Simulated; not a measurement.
Valence configurations of Np I (all share [Rn]). Calculated with a radial shooting solver on a logarithmic mesh with Libxc functionals: scalar-relativistic Kohn-Sham, SCAN, spin-polarised, spherical densities, finite nucleus; open shells are filled with parallel spins first (spin-orbit coupling, left out, can overturn this in heavy ions); meta-GGA in the generalised Kohn-Sham scheme; Fermi nuclear charge, rms radius 5.7436 fm. Energies are relative to 5f4 6d1 7s2; eigenvalues in eV for spin up.

valence              E (eV)  moment (Bohr magnetons)    e(5f)   e(6d)   e(7p)   e(7s)
5f5 6d1 7s1          -0.333                        7   -1.273  -1.629       -  -4.269
5f4 6d1 7s2           0.000                        5   -5.071  -2.886       -  -5.018
5f5 7s1 7p1           0.563                        7   -3.485       -  -1.921  -5.319
5f4 6d1 7s1 7p1       1.879                        7   -6.294  -4.082  -2.053  -6.024
5f4 7s2 7p1           2.071                        5   -7.709       -  -2.177  -6.023
5f4 7s1 7p2           4.238                        7   -8.718       -  -2.898  -7.054
5f3.5 7s1 7p2.5       7.759                        7  -11.563       -  -3.368  -7.892
5f2 6d3 7s2           9.102                        5  -11.727  -4.645       -  -5.957
5f1.5 6d2 7s1 7p2.5  21.925                        7  -18.535  -9.133  -3.553  -9.164

NIST lists [Rn] 5f4 6d1 7s2 as the ground configuration; this level of theory puts 5f5 6d1 7s1 lower, by 0.333 eV. The energies are those of spherical high-spin densities, not of single terms. No valid solution was reached for [Rn] 5f1.5 6d1 7s1 7p3.5.

Time and hardware: 10 timed runs behind this (1 unconverged or failed) lasted 0.47 to 4.3 s of wall time each (median 0.54 s), on one thread (processor not recorded).
